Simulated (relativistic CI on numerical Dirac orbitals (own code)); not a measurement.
**Level scheme of Md¹⁷⁺**

Computed by Dirac-Coulomb-Breit CI, separate exchange-only KLI orbitals for each configuration, model QED (radiative potential, 1s self-energy scaled to tabulated hydrogen-like ionisation energies), unscaled Slater integrals (own radial code, finite nucleus).

Configurations in the expansion (outside the closed core [Xe] 4f14 5d10): 5f⁴6s², 5f³6s²6p, 5f⁶, 5f⁴6s6p, 5f⁵6s, 5f³6s6p², 5f⁵6p, 5f²6s²6p6d, 5f³6s²5g, 5f³6s²6d, 5f²6s²6p7s, 5f³6s²7s, 5f³6s²8s, 5f²6s²6f7s, 5f²6s²6p², 5f6s²6p³, 5f²6s6p³, 5f6s²5g6p², 5f6s²6p²6d, 5f6s²6p²7s, 5f²6s²7s², 5f6s²6p7s², 5f²6s6p7s², 5f6s²5g7s², 5f6s²6d7s². Double excitations out of closed p, d and f shells are left out; levels of such configurations are missing from the list, as are those of other unlisted configurations, and high levels can miss mixing partners.

The lowest level is 5f⁴6s² ⁵I4, with 61 % of that term; Hund's rules for 5f⁴6s² give ⁵I with J = 4, in agreement.

```csv
No.,Configuration,Term,J,E (eV),%,Next component (%),Lifetime (s)
1,5f⁴6s²,⁵I,4,0.0000,61,27 ³H,
2,5f³(4I°)6p,⁵K,5,0.7332,50,36 ³I,
3,5f⁴6s²,³F,2,1.1018,25,13 5f³6s²6p ³F,
4,5f⁴6s²,⁵I,5,2.0539,82,14 ³H,4.75e-03
5,5f³(4I°)6p,³H,4,2.7425,37,27 ⁵I,
6,5f⁴6s²,⁵I,6,3.3778,68,19 ³K,1.52e-02
7,5f⁴6s²,⁵F,1,3.4504,61,25 ³D,8.35e-03
8,5f⁴6s²,³G,4,3.4872,21,17 ⁵I,4.66e-03
9,5f⁴6s²,⁵F,2,3.6844,25,19 5f³6s²6p ⁵G,1.42e-02
10,5f³(4I°)6p,⁵K,6,3.8436,52,18 ³I,1.91e-03
11,5f⁴6s²,⁵F,3,3.8889,44,20 ³F,4.44e-03
12,5f⁴6s²,⁵G,3,4.0689,35,26 ³G,4.97e-03
13,5f⁴6s²,⁵I,7,4.1682,40,35 ³K,1.13e-01
14,5f³(4I°)6p,³H,5,4.3550,19,17 ⁵I,6.76e-03
15,5f⁴6s²,³K,8,4.6035,29,18 ³M,1.51e+00
16,5f³(4F°)6p,³D,1,4.8718,36,18 ⁵F,
17,5f⁴6s²,⁵S,2,4.9091,23,19 ³P,5.59e-03
18,5f⁴6s²,⁵G,2,5.0838,20,14 ⁵S,5.26e-02
19,5f³(4G°)6p,⁵H,3,5.2011,40,26 ³G,
20,5f⁴6s²,³G,5,5.3014,19,12 5f³6s²6p ⁵I,8.16e-03
21,5f⁴6s²,⁵F,4,5.5295,30,14 ³F,1.27e-02
22,5f⁴6s²,³K,6,5.6128,58,25 ⁵I,2.21e-03
23,5f³(2G°)6p,³H,4,5.7469,26,20 ³G,8.16e-03
24,5f³(4I°)6p,⁵K,7,5.8434,26,26 ³K,7.38e-03
25,5f⁴6s²,³P,0,5.8722,45,38 ⁵D,4.50e-01
26,5f³(4F°)6p,⁵F,2,6.0478,18,18 ³D,
27,5f³(4S°)6p,⁵P,1,6.0689,30,19 ³D,
28,5f³(4I°)6p,³H,5,6.1579,21,21 ³I,1.92e-03
29,5f⁴6s²,⁵I,7,6.2110,44,43 ³L,3.41e-03
30,5f³(2G°)6p,³G,3,6.3859,15,15 ⁵G,
```

Energies count from the lowest computed level; lifetimes are radiative, by E1, M1, E2, M2, E3 decay to levels of this space only; some are left blank where a channel outside the calculation adds to the decay or the decay crosses a small, uncertain gap. Percentages are summed over parent terms; the parents shown are those of the largest component, closed shells are left out there.

The mean weight of the leading LS term, summed over parents, in these 30 levels is 37 %, and that of the leading jj configuration (from the same eigenvectors) 69 %, so jj coupling describes them better and the LS labels are nominal.

At this charge transitions that keep the count of f electrons are usually good to a few per cent. Terms inside the open d or f shell come out 10 to 20 % too wide with unscaled integrals. Levels that differ in their count of f electrons can be misplaced by several ten thousand cm⁻¹, since the correlation energy of f electrons is missing or only estimated; rates across such gaps can be off by orders of magnitude.

LS names give the leading component of a level, which can be under half, so a name can repeat, a term be missing and a line seem to break the LS rules.

Time and hardware: the run behind this needed 19 s (wall time) on one thread of Arm Neoverse N1. The host was shared, so the time is rough.
